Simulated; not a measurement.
Values are calculated unless marked as measured or tabulated.
Bk38+, configuration [Kr] 4d10 4f13. Level of theory: scalar-relativistic Kohn-Sham, BLYP, spin-polarised, spherical densities, finite nucleus; open shells are filled with parallel spins first (spin-orbit coupling, left out, can overturn this in heavy ions); Fermi nuclear charge, rms radius 5.82 fm (estimated from 0.836 A^(1/3) + 0.57 fm) (a radial shooting solver on a logarithmic mesh with Libxc functionals).

Normalised radial functions P(r) = r R(r), r in bohr:

r         4f down
0.002114   0.0000
0.002731   0.0000
0.003528   0.0000
0.004593   0.0000
0.005934   0.0001
0.007665   0.0002
0.009901   0.0005
0.01279    0.0013
0.01652    0.0033
0.02134    0.0080
0.02757    0.0189
0.03561    0.0431
0.046      0.0940
0.05942    0.1939
0.07676    0.3738
0.09915    0.6628
0.1281     1.0616
0.1654     1.5046
0.2137     1.8442
0.2783     1.9000
0.3595     1.5891
0.4643     1.0363
0.5998     0.4915
0.7748     0.1538
1.001      0.0283
1.293      0.0025
1.67       0.0001

4f down: eigenvalue -1706.4 eV, 0 radial nodes, <r> = 0.304 bohr, 90 % of the charge inside 0.461 bohr.

The run behind this needed 0.24 s of wall time on one thread (processor not recorded).
